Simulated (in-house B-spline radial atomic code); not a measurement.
Configurations of Hs⁴⁺, with energies counted from [Rn] 5f14 (6d3/2)4. Level of theory: Dirac-Hartree-Fock, average of each configuration as written, Fermi nucleus of rms radius 5.96664 fm; calculated with an all-electron radial atomic-structure program (B-spline basis). Energies include first-order Breit, QED and recoil terms.

Occupations are held fixed; configurations that lie above the ionisation limit could autoionise.

```json
{"configuration": "[Rn] 5f14 (6d3/2)2 (6d5/2)1 (10p1/2)1", "E - E(ref) (eV)": "43.639", "highest orbital": "10p1/2", "its <r> (bohr)": "11.05"}
{"configuration": "[Rn] (5f5/2)6 (5f7/2)7 (6d3/2)2 (6d5/2)3", "E - E(ref) (eV)": "47.273", "highest orbital": "6d5/2", "its <r> (bohr)": "1.752"}
{"configuration": "[Rn] 5f14 (6d3/2)1 (6d5/2)2 (9f7/2)1", "E - E(ref) (eV)": "48.169", "highest orbital": "9f7/2", "its <r> (bohr)": "13.34"}
{"configuration": "[Rn] (5f5/2)6 (5f7/2)7 (6d3/2)1 (6d5/2)3 8s1", "E - E(ref) (eV)": "75.523", "highest orbital": "8s1/2", "its <r> (bohr)": "4.359"}
{"configuration": "[Rn] (5f5/2)6 (5f7/2)7 (6d3/2)4 (8f5/2)1", "E - E(ref) (eV)": "80.854", "highest orbital": "8f5/2", "its <r> (bohr)": "9.255"}
{"configuration": "[Xe] 4f14 (5d3/2)4 (5d5/2)5 5f14 6s2 6p6 (6d3/2)4 8s1", "E - E(ref) (eV)": "248.54", "highest orbital": "8s1/2", "its <r> (bohr)": "4.37"}
{"configuration": "[Xe] (4f5/2)6 (4f7/2)7 5d10 5f14 6s2 6p6 (6d5/2)4 (8d3/2)1", "E - E(ref) (eV)": "883.08", "highest orbital": "8d3/2", "its <r> (bohr)": "6.566"}
```

**Question.** Order these further configurations by energy, lowest first.
A. [Rn] 5f14 (6d3/2)3 (6d5/2)1
B. [Xe] 4f14 5d10 5f14 6s2 (6p1/2)2 (6p3/2)3 (6d3/2)1 (6d5/2)3 (6g9/2)1
C. [Rn] (5f5/2)6 (5f7/2)7 (6d3/2)3 (6d5/2)1 (8p1/2)1
D. [Xe] 4f14 (5d3/2)4 (5d5/2)5 5f14 6s2 6p6 (6d3/2)4 10s1
E. [Xe] 4f14 5d10 5f14 6s2 (6p1/2)1 (6p3/2)4 (6d3/2)2 (6d5/2)2 (6f5/2)1

**Answer.** A (2.625 eV), C (73.065 eV), B (89.029 eV), E (106.34 eV), D (262.36 eV).

**Question.** How far above the reference does [Rn] 5f14 (6d3/2)2 (6d5/2)1 (6f5/2)1 lie?

**Answer.** 30.594 eV; its least bound orbital is 6f5/2 with <r> = 3.36 bohr.

**Question.** How far above the reference does [Rn] (5f5/2)6 (5f7/2)7 (6d5/2)4 9s1 lie?

**Answer.** 87.08 eV; its least bound orbital is 9s1/2 with <r> = 6.954 bohr.

**Question.** How far above the reference does [Rn] 5f14 (6d3/2)1 (6d5/2)2 (7g9/2)1 lie?

**Answer.** 48.177 eV; its least bound orbital is 7g9/2 with <r> = 12.43 bohr.

Run times: 16 timed runs behind this took 1.4 to 1.7 s of wall time each (median 1.6 s), on one thread (processor not recorded).
